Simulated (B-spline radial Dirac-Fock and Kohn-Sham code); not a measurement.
The computed values come from a radial B-spline solver: Dirac-Fock energy differences between relaxed states, corrected for Breit and QED terms. Free atoms and ions in their tabulated ground configurations, energies from the vacuum level.

**Question.** Order these levels by binding energy, lowest first.
A. Ag⁶⁺ 3p3/2
B. Fe³⁺ 2s
C. Cd⁶⁺ 3p3/2
D. Pa⁷⁺ 4s
E. Fm⁺ 4d3/2
F. U 4p3/2

**Answer.** A (689.0 eV), C (730.8 eV), B (904.9 eV), F (1057.2 eV), E (1082.7 eV), D (1489.3 eV).
